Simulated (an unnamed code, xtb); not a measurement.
One start, two levels: Cl2H5Si3 (charge +1), drawn as [SiH2+][Si@H](Cl)[SiH2]Cl.

```xyz
10

Cl     2.1195    -0.3880     1.7679
Cl    -1.4639     1.6282     1.5102
Si     0.2223     1.2797    -1.5744
Si    -0.8992     0.2378     0.0508
Si     0.4173    -1.3112     0.9727
H      0.7426     0.5113    -2.7149
H      0.4542     2.7292    -1.4926
H     -2.0970    -0.4047    -0.5096
H      0.8198    -2.2824    -0.0552
H     -0.3156    -1.9999     2.0452
```
Charge +1, spin multiplicity 1.

With GFN2-xTB in xtb 6.7.1 the first stationary point (minimum) lies 13.8 kcal/mol below the start; the intended bonds are there; point group C1.

Q: What does PBE0-D3(BJ)/def2-TZVP, restricted (unnamed code) give from the same start?

A: A different structure: the first stationary point (very flat minimum (lowest mode 16 cm⁻¹; its symmetry is not resolved)) lies 33.8 kcal/mol below the start; it rearranges (formed Cl1–Si3), SMILES Cl[SiH]1[SiH2][Cl+][SiH2]1; point group Cs.
Bond lengths (Å): Cl1–Si3 2.235, Cl1–Si5 2.236, Cl2–Si4 2.019, Si3–Si4 2.360, Si3–H6 1.477, Si3–H7 1.476, Si4–Si5 2.360, Si4–H8 1.478, Si5–H9 1.477, Si5–H10 1.476; angles (°): Si3–Cl1–Si5 92.3, Cl1–Si3–Si4 90.3, Cl1–Si3–H6 102.0, Cl1–Si3–H7 102.5, Si4–Si3–H6 121.7, Si4–Si3–H7 118.0, H6–Si3–H7 114.4, Cl2–Si4–Si3 113.2, Cl2–Si4–Si5 113.2, Cl2–Si4–H8 113.6, Si3–Si4–Si5 86.2, Si3–Si4–H8 113.9, Si5–Si4–H8 113.9, Cl1–Si5–Si4 90.3 (the first ones only). PBE0-D3(BJ): Another start of this set ends 3.56 kcal/mol lower at this level (Cl[Si@H]1[SiH2][SiH2][Cl+]1; C1). Bonds are judged by distance (1.2 times the sum of covalent radii, 1.32 for bridging hydrogen, 1.5 where pieces are held stiffly; atoms across a flat four-ring of two O, N, S or halogen bridges, and doubly bridged s-block atoms, are not joined).
